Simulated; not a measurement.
## Nudged elastic band run: Cl₂FH₃O₂Ti

Input file:

```yaml
crystal:
  periodic: [false, false, false]
  atoms:
    - { symbol: Ti, position_ang: [0.112154, -0.363692, -0.266285] }
    - { symbol: F, position_ang: [-0.164152, -0.631095, 1.463758] }
    - { symbol: O, position_ang: [1.761226, 0.13263, -0.593623] }
    - { symbol: H, position_ang: [2.61978, -0.301988, -0.632186] }
    - { symbol: O, position_ang: [-0.965109, 0.928948, -0.742636] }
    - { symbol: H, position_ang: [-1.828063, 1.10807, -0.329757] }
    - { symbol: Cl, position_ang: [-0.346406, -2.242279, -1.316075] }
    - { symbol: Cl, position_ang: [-2.994263, 0.650649, 1.757554] }
    - { symbol: H, position_ang: [-1.868366, 0.059256, 2.020348] }
basis:
  gaussian: { orbitals: def2-SVP }
hamiltonian:
  xc: pbe0
neb:
  order_check: false
  images: 9
  f_tol: 0.05
  max_iterations: 59
  final_atoms:
    - { symbol: Ti, position_ang: [-0.70953482, 0.01838489, -0.4809532] }
    - { symbol: F, position_ang: [0.78734618, -0.95133447, 2.42457247] }
    - { symbol: O, position_ang: [0.94443165, 0.21458102, 0.01628148] }
    - { symbol: H, position_ang: [1.2566536, -0.21722321, 0.83917564] }
    - { symbol: O, position_ang: [-1.11011614, 1.30243283, -1.59668415] }
    - { symbol: H, position_ang: [-1.78145559, 1.44804748, -2.27279743] }
    - { symbol: Cl, position_ang: [-1.04345593, -1.9393815, -1.40537815] }
    - { symbol: Cl, position_ang: [-1.91280016, 0.1276115, 1.41233957] }
    - { symbol: H, position_ang: [-0.10426779, -0.66261955, 2.42454176] }
  initial_path:
    images:
      - { positions_ang: [[0.112154, -0.363692, -0.266285], [-0.164152, -0.631095, 1.463758], [1.761226, 0.13263, -0.593623], [2.61978, -0.301988, -0.632186], [-0.965109, 0.928948, -0.742636], [-1.828063, 1.10807, -0.329757], [-0.346406, -2.242279, -1.316075], [-2.994263, 0.650649, 1.757554], [-1.868366, 0.059256, 2.020348]] }
      - { positions_ang: [[0.08966954, -0.28644628, -0.2105517], [-0.14225012, -0.51079621, 1.6092223], [1.77372041, 0.13054571, -0.59079724], [2.53330254, -0.40380142, -0.64763293], [-0.96434241, 1.0552053, -0.71702613], [-1.8427058, 1.14456224, -0.4371923], [-0.47792792, -2.18219458, -1.22273001], [-2.89330427, 0.40744633, 1.56176163], [-1.74936097, -0.01402209, 2.01604439]] }
      - { positions_ang: [[0.06718508, -0.20920057, -0.1548184], [-0.12034825, -0.39049741, 1.75468661], [1.78621483, 0.12846141, -0.58797149], [2.44682507, -0.50561484, -0.66307986], [-0.96357581, 1.18146259, -0.69141626], [-1.8573486, 1.18105448, -0.5446276], [-0.60944984, -2.12211015, -1.12938502], [-2.79234554, 0.16424366, 1.36596926], [-1.63035593, -0.08730018, 2.01174077]] }
      - { positions_ang: [[0.04470061, -0.13195485, -0.09908511], [-0.09844637, -0.27019862, 1.90015091], [1.79870924, 0.12637712, -0.58514573], [2.36034761, -0.60742826, -0.6785268], [-0.96280922, 1.30771989, -0.66580639], [-1.87199141, 1.21754672, -0.6520629], [-0.74097176, -2.06202573, -1.03604004], [-2.69138681, -0.07895901, 1.17017689], [-1.5113509, -0.16057826, 2.00743716]] }
      - { positions_ang: [[0.02221615, -0.05470914, -0.04335181], [-0.0765445, -0.14989982, 2.04561521], [1.81120366, 0.12429283, -0.58231997], [2.27387014, -0.70924168, -0.69397373], [-0.96204263, 1.43397718, -0.64019652], [-1.88663421, 1.25403896, -0.7594982], [-0.87249369, -2.0019413, -0.94269505], [-2.59042807, -0.32216168, 0.97438452], [-1.39234586, -0.23385635, 2.00313354]] }
      - { positions_ang: [[-0.00026831, 0.02253658, 0.01238149], [-0.05464262, -0.02960103, 2.19107952], [1.82369807, 0.12220853, -0.57949422], [2.18739268, -0.8110551, -0.70942066], [-0.96127604, 1.56023448, -0.61458665], [-1.90127701, 1.2905312, -0.8669335], [-1.00401561, -1.94185688, -0.84935006], [-2.48946934, -0.56536435, 0.77859215], [-1.27334083, -0.30713444, 1.99882993]] }
      - { positions_ang: [[-0.14212161, 0.02170624, -0.08628545], [0.11375514, -0.21394771, 2.23777811], [1.64784479, 0.14068303, -0.46033908], [2.00124486, -0.69228872, -0.3997014], [-0.99104406, 1.50867415, -0.81100615], [-1.87731273, 1.32203446, -1.14810629], [-1.01190367, -1.9413618, -0.96055568], [-2.37413551, -0.42676918, 0.90534164], [-1.03952622, -0.37823146, 2.08397229]] }
      - { positions_ang: [[-0.28397491, 0.0208759, -0.18495239], [0.2821529, -0.3982944, 2.2844767], [1.47199151, 0.15915753, -0.34118394], [1.81509705, -0.57352235, -0.08998214], [-1.02081208, 1.45711382, -1.00742565], [-1.85334844, 1.35353772, -1.42927907], [-1.01979174, -1.94086672, -1.0717613], [-2.25880167, -0.28817401, 1.03209112], [-0.80571161, -0.44932849, 2.16911466]] }
      - { positions_ang: [[-0.42582821, 0.02004556, -0.28361933], [0.45055066, -0.58264109, 2.33117529], [1.29613822, 0.17763203, -0.2220288], [1.62894923, -0.45475597, 0.21973712], [-1.0505801, 1.40555349, -1.20384515], [-1.82938416, 1.38504097, -1.71045186], [-1.0276798, -1.94037165, -1.18296691], [-2.14346784, -0.14957884, 1.15884061], [-0.571897, -0.52042551, 2.25425703]] }
      - { positions_ang: [[-0.56768152, 0.01921522, -0.38228626], [0.61894842, -0.76698778, 2.37787388], [1.12028494, 0.19610653, -0.10287366], [1.44280142, -0.33598959, 0.52945638], [-1.08034812, 1.35399316, -1.40026465], [-1.80541988, 1.41654423, -1.99162464], [-1.03556787, -1.93987657, -1.29417253], [-2.028134, -0.01098367, 1.28559009], [-0.3380824, -0.59152253, 2.33939939]] }
      - { positions_ang: [[-0.70953482, 0.01838489, -0.4809532], [0.78734618, -0.95133447, 2.42457247], [0.94443165, 0.21458102, 0.01628148], [1.2566536, -0.21722321, 0.83917564], [-1.11011614, 1.30243283, -1.59668415], [-1.78145559, 1.44804748, -2.27279743], [-1.04345593, -1.9393815, -1.40537815], [-1.91280016, 0.1276115, 1.41233957], [-0.10426779, -0.66261955, 2.42454176]] }
```

Launched with:

```bash
$ dft run input.yaml --threads 4 --pin off --max-ram 5120MiB --backend cpu --events-out ev --progress --plain --runs-dir out
```

Output, in part (warnings, iteration lines, the closing report on the highest movable image, with atoms numbered from 0):

```
NEB end point (image 0): max|allowed force component| = 1.906e-2 eV/Å (the criterion of neb.relax_end_points is 1.000e-2)
NEB end point (image 10): max|allowed force component| = 1.727e-2 eV/Å (the criterion of neb.relax_end_points is 1.000e-2)
NEB iter   1: max|band force component| = 8.328e0 eV/Å  barrier→ = 3.4842 eV  barrier← = 3.3421 eV  Δτ_max = 0.2000 Å  (360 SCF iters)
NEB iter   2: max|band force component| = 2.520e0 eV/Å  barrier→ = 1.6841 eV  barrier← = 1.5420 eV  Δτ_max = 0.2000 Å  (363 SCF iters)
NEB iter   3: max|band force component| = 2.239e0 eV/Å  barrier→ = 1.1512 eV  barrier← = 1.0091 eV  Δτ_max = 0.1982 Å  (328 SCF iters)
NEB iter   4: max|band force component| = 8.484e-1 eV/Å  barrier→ = 0.6854 eV  barrier← = 0.5433 eV  Δτ_max = 0.2000 Å  (328 SCF iters)
NEB iter   5: max|band force component| = 1.013e1 eV/Å  barrier→ = 1.6259 eV  barrier← = 1.4837 eV  Δτ_max = 0.1019 Å  (319 SCF iters)
NEB iter   6: max|band force component| = 1.323e0 eV/Å  barrier→ = 0.5770 eV  barrier← = 0.4349 eV  Δτ_max = 0.2000 Å  (319 SCF iters)
NEB iter   7: max|band force component| = 6.250e-1 eV/Å  barrier→ = 0.5404 eV  barrier← = 0.3983 eV  Δτ_max = 0.1992 Å  (321 SCF iters)
NEB iter   8: max|band force component| = 6.000e-1 eV/Å  barrier→ = 0.5182 eV  barrier← = 0.3761 eV  Δτ_max = 0.2000 Å  (317 SCF iters)
NEB iter   9: max|band force component| = 6.326e-1 eV/Å  barrier→ = 0.5695 eV  barrier← = 0.4274 eV  Δτ_max = 0.1003 Å  (315 SCF iters)
NEB iter  10: max|band force component| = 1.033e0 eV/Å  barrier→ = 0.5508 eV  barrier← = 0.4087 eV  Δτ_max = 0.0503 Å  (319 SCF iters)
NEB iter  11: max|band force component| = 2.913e-1 eV/Å  barrier→ = 0.5393 eV  barrier← = 0.3972 eV  CI = image 4  Δτ_max = 0.1018 Å  (318 SCF iters)
NEB iter  12: max|band force component| = 4.214e-1 eV/Å  barrier→ = 0.5482 eV  barrier← = 0.4061 eV  CI = image 4  Δτ_max = 0.0508 Å  (316 SCF iters)
NEB iter  13: max|band force component| = 3.373e-1 eV/Å  barrier→ = 0.5528 eV  barrier← = 0.4107 eV  CI = image 4  Δτ_max = 0.0500 Å  (318 SCF iters)
NEB iter  14: max|band force component| = 1.941e-1 eV/Å  barrier→ = 0.5578 eV  barrier← = 0.4157 eV  CI = image 4  Δτ_max = 0.0584 Å  (323 SCF iters)
NEB iter  15: max|band force component| = 1.113e-1 eV/Å  barrier→ = 0.5613 eV  barrier← = 0.4192 eV  CI = image 4  Δτ_max = 0.0261 Å  (322 SCF iters)
NEB iter  16: max|band force component| = 9.973e-2 eV/Å  barrier→ = 0.5623 eV  barrier← = 0.4202 eV  CI = image 4  Δτ_max = 0.0996 Å  (321 SCF iters)
NEB iter  17: max|band force component| = 1.462e-1 eV/Å  barrier→ = 0.5616 eV  barrier← = 0.4194 eV  CI = image 4  Δτ_max = 0.0498 Å  (315 SCF iters)
NEB iter  18: max|band force component| = 1.097e-1 eV/Å  barrier→ = 0.5604 eV  barrier← = 0.4183 eV  CI = image 4  Δτ_max = 0.0501 Å  (293 SCF iters)
NEB iter  19: max|band force component| = 2.132e-1 eV/Å  barrier→ = 0.5600 eV  barrier← = 0.4179 eV  CI = image 4  Δτ_max = 0.0251 Å  (308 SCF iters)
NEB iter  20: max|band force component| = 6.143e-2 eV/Å  barrier→ = 0.5595 eV  barrier← = 0.4174 eV  CI = image 4  Δτ_max = 0.0500 Å  (288 SCF iters)
NEB iter  21: max|band force component| = 9.955e-2 eV/Å  barrier→ = 0.5591 eV  barrier← = 0.4169 eV  CI = image 4  Δτ_max = 0.0251 Å  (310 SCF iters)
NEB iter  22: max|band force component| = 3.525e-2 eV/Å  barrier→ = 0.5588 eV  barrier← = 0.4166 eV  CI = image 4  Δτ_max = 0.0067 Å  (302 SCF iters)
NEB iter  23: max|band force component| = 3.662e-2 eV/Å  barrier→ = 0.5586 eV  barrier← = 0.4165 eV  CI = image 4  Δτ_max = 0.0000 Å  (317 SCF iters)
Total energy: -54990.12199098 eV, -2020.8497095251 hartree
Atom 0 at    -0.269837    -0.145769    -0.147537 Å, force     0.003429    -0.004771     0.001304 eV/Å
Atom 1 at     0.068200    -0.473570     1.780005 Å, force     0.001203     0.007875    -0.003135 eV/Å
Atom 2 at     1.438950     0.061674    -0.426194 Å, force    -0.005768    -0.008109     0.002728 eV/Å
Atom 3 at     2.218206    -0.415824    -0.117197 Å, force     0.002136     0.001879    -0.002076 eV/Å
Atom 4 at    -0.939481     1.263457    -0.938550 Å, force     0.006362     0.008137    -0.000771 eV/Å
Atom 5 at    -1.865971     1.531739    -0.877358 Å, force    -0.002858    -0.002425     0.003791 eV/Å
Atom 6 at    -0.790240    -1.989043    -1.206686 Å, force    -0.001556     0.000195    -0.002842 eV/Å
Atom 7 at    -2.453338    -0.116853     1.342475 Å, force    -0.001268    -0.008129    -0.002694 eV/Å
Atom 8 at    -1.079689    -0.375312     1.952142 Å, force    -0.001681     0.005348     0.003695 eV/Å
Dipole moment:     0.290128     0.156918     0.095578 e Å
```

It converged. The band force fell under the threshold earlier too, but the program's further tests of the path sent the band on. A vibrational analysis at the climbing image gives one clearly imaginary mode, 347i cm⁻¹: a first-order saddle point. The orbitals stay closed-shell, which can raise the energy where a bond breaks towards radicals; this wasn't checked here.

Final band (atoms are numbered from 1 in the order of the input):

```csv
image,path coordinate (Å),energy (kcal/mol),Ti1–F2 (Å),Cl8–H9 (Å),Ti1–Cl8 (Å)
0,0.00,0.0,1.77,1.30,3.84
1,0.60,0.3,1.77,1.30,3.70
2,1.20,1.8,1.78,1.30,3.48
3,1.81,5.9,1.81,1.32,3.06
4,2.41,12.9,1.98,1.52,2.64
5,3.03,9.7,2.21,1.85,2.42
6,3.66,7.2,2.32,1.96,2.35
7,4.28,5.1,2.46,2.06,2.30
8,4.90,4.2,2.75,2.13,2.26
9,5.51,3.6,3.15,2.19,2.25
10,6.13,3.3,3.41,2.22,2.25
```

Time of the run: 8.6 min on 4 threads of Arm Neoverse V2 (shared host), peak memory 0.36 GiB.
